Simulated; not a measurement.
Harmonic frequencies (cm⁻¹) at PBE0-D4/def2-TZVP from the program: 51, 133, 147, 175, 254, 268, 367, 373, 429, 509, 529, 607, 683, 738, 803, 884, 928, 932, 940, 958, 998, 1050, 1148, 1197, 1223, 1417, 1461, 1487, 1505, 2189, 2191, 2209, 2229, 2238, 2556, 2633, 3032, 3091, 3138.

Each molecule was computed in one conformer, which needn't be the lowest.

**Question.** Which molecule is it?
A. `CBN([SiH3])[SiH3]`
B. `C=CCN[SiH3]`
C. `BN([SiH3])[SiH2]C`
D. `BN(C)[SiH2][SiH3]`

**Answer.** D.

Wall-clock times of runs on species here: PBE0-D4/def2-TZVP vibrational analysis (4 runs), 90 s to 4.5 min each. They ran on 2 to 4 threads of AMD EPYC 7R13 or Arm Neoverse V1 (where recorded), plus one NVIDIA H100 GPU for 2 of the runs. Some shared hosts and GPUs; development build.
